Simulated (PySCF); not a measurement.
**Spectroscopy problems**

- GFN2-xTB geometry
- PBE0/pcSseg-1 with gauge-including orbitals
- run in PySCF 2.14.0 with density-fitted response routines
- non-relativistic, one conformer, no solvent, rapidly exchanging positions averaged

Shifts are taken against calculated references (same method and geometry level): ¹H, ¹³C vs TMS. Splittings of carbon signals by F and P are missing where no couplings were computed. Where no couplings were computed, multiplicities follow the n + 1 count of equivalent neighbours, and m marks all less simple cases (inequivalent or close neighbours, rings, F or P nearby). Acid and N–H amide carbonyl carbons lie up to 10 ppm further downfield in solution (hydrogen bonding). Shifts are as computed. Against solution values, carbons near 30 ppm lie about +3 ppm off and those near 130 ppm about +5 ppm. Of 1211 compounds with measured shifts, 218 miss one by over three times the rms of a fit or turn the order of signals round; such compounds aren't used in these exercises. OH and NH positions are gas-phase values without hydrogen bonding to other molecules.

(1) C$_{2}$H$_{6}$O$_{3}$Si. ¹H NMR (400 MHz, computed): δ 6.69 (br s, 1H), 4.99 (s, 2H), 4.18 (s, 3H). ¹³C{¹H} NMR (computed): δ 187.9 (C), 53.3 (CH3). Give a structure.

(2) C$_{8}$H$_{11}$OP. ¹H NMR (400 MHz, computed): δ 7.71 (m, 1H), 2.73 (m, 2H), 2.14 (m, 1H), 1.34 (m, 2H), 1.22 (t, 3H), 0.75 (m, 2H). ¹³C{¹H} NMR (computed): δ 219.6 (C), 154.2 (C), 147.5 (CH), 25.2 (CH2), 23.8 (CH3), 21.3 (CH2), 20.0 (CH). Identify the compound.

## Answers

(1) `[SiH2](OC)C(=O)O`. The formula gives 1 degree of unsaturation (no ring in the answer). 2 carbon signals for 2 carbons: no two carbons are equivalent. Carbon types of the structure: 1 × C, 1 × CH3, leaving 3 H on heteroatoms. δC 187.9: carbonyl carbon. δC 53.3: methyl carbon bonded to O; deshielded by the electronegative neighbour. δH 6.69: hydrogen on an acid hydroxyl oxygen; exchangeable, gas-phase position. δH 4.18: hydrogen on a methyl carbon bonded to O; its carbon carries O, hence the downfield position.

The data come from this structure; uniqueness wasn't tested.

(2) `CCc1coc(C2CC2)p1`. 7 carbon signals for 8 carbons: some carbons are equivalent by symmetry or fast rotation. Carbon types of the structure: 2 × C, 2 × CH, 3 × CH2, 1 × CH3, which accounts for all hydrogens. δC 219.6: substituted aromatic carbon next to the ring oxygen. δC 154.2: substituted aromatic carbon. δC 147.5: aromatic CH next to the ring oxygen. δC 23.8: methyl carbon; a saturated carbon with 1 carbon neighbour and no heteroatom attached.

The data come from this structure; uniqueness wasn't tested.

Of two timed runs behind this (PBE0/pcSseg-1 NMR shielding; inputs of 12 to 21 atoms), the shorter took 17 s of wall time and the longer 37 s, on one thread of Arm Neoverse V1 or Arm Neoverse V2. The hosts were shared with other jobs.
